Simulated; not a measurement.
Saddle point of C4H12AlBClF, closed shell (C₄H₁₂AlBClF ([CH3][B]1([CH3])[F][Al]([CH3])([CH3])[Cl]1) → C₄H₁₂AlBClF ([CH3][B]1([CH3])[CH3][Al]([CH3])([Cl])[F]1); bonds formed: C2–B5; bonds broken: Cl4–B5; bonds weakened to dative contacts: Al1–C2, B5–F6), PBE0-D4/def2-TZVP structure:

Al1  (-1.457, -0.183, -0.510)
C2  (-0.403, -1.249, 0.819)
C3  (-1.500, -0.748, -2.366)
Cl4  (-3.240, 0.541, 0.385)
B5  (0.730, 0.772, 0.438)
F6  (-0.285, 1.309, -0.454)
C7  (2.023, 0.345, -0.324)
C8  (0.630, 1.317, 1.892)
H9  (0.671, -1.394, 0.943)
H10  (-0.735, -2.222, 0.418)
H11  (-0.846, -1.138, 1.810)
H12  (-0.506, -1.011, -2.740)
H13  (-1.901, 0.037, -3.013)
H14  (-2.140, -1.626, -2.495)
H15  (2.548, 1.259, -0.630)
H16  (1.823, -0.227, -1.232)
H17  (2.711, -0.222, 0.306)
H18  (1.175, 0.694, 2.604)
H19  (1.101, 2.308, 1.912)
H20  (-0.398, 1.438, 2.238)
(Å)

Energies are electronic, without zero-point energy. Barriers and step energies count from the start structure reached by relaxing down the imaginary mode; all methods use the PBE0-D4 structures, on which another method's saddle can fall below an end. Program: an electronic-structure code. Basis: def2-TZVPP, with def2-QZVPP for the basis limit. Cores are frozen in the correlated methods. B3LYP uses VWN-RPA correlation. Extrapolation: Hartree–Fock as exp(−7.88 √X), correlation as X^−2.97.

```csv
method,barrier (kJ/mol),step energy (kJ/mol)
SPW92,31.7,-9.7
PBE-D4,31.0,-3.4
BLYP-D4,30.9,4.0
r2SCAN-D4,27.2,-6.1
B97M-V,26.5,-2.2
PBE0-D4,?,-3.9
B3LYP-D4,30.8,3.0
r2SCAN0-D4,28.2,-5.4
BHLYP-D4,?,3.5
CAM-B3LYP-D4,31.2,0.9
wB97X-V,30.9,-2.8
wB97M-V,29.8,-2.7
B2PLYP,32.1,1.5
PBE-QIDH,31.8,-5.1
RPA on PBE,?,-0.5
HF,26.8,12.2
MP2,33.1,-5.9
CCSD,30.3,-2.2
CCSD(T),30.9,-3.4
```

Fill in the withheld barriers. (Judge from chemistry; the value comes from the calculation.)

By the calculation: RPA on PBE 34.1; BHLYP-D4 30.3; PBE0-D4 30.8 kJ/mol. Each is the energy of the saddle less that of the start structure, by the same method.

For comparison, the barrier by CCSD(T) at an estimated basis limit (MP2 extrapolated from triple and quadruple zeta, plus CCSD(T) − MP2 in triple zeta) is 30.6 kJ/mol.

The T1 diagnostic stays at or below 0.011.

Ligand swaps between two centres remove the fluorinated layer in thermal atomic layer etching, and scramble precursors in the gas phase.

Labels in which every atom is bracketed show which atoms are joined, not bond orders.

For scale, one of the runs: CCSD(T)/def2-TZVPP, 438 basis functions, launched by `dft run in.yaml --threads 4 --pin off --events-out ev --progress --plain --max-ram 41984MiB --backend cuda --devices 0, --max-vram 37GiB`. Hardware: 4 CPU threads of an AMD EPYC 7R13 and a share of one NVIDIA H100, shared host. Wall time 34 s; peak host memory 1 GiB.
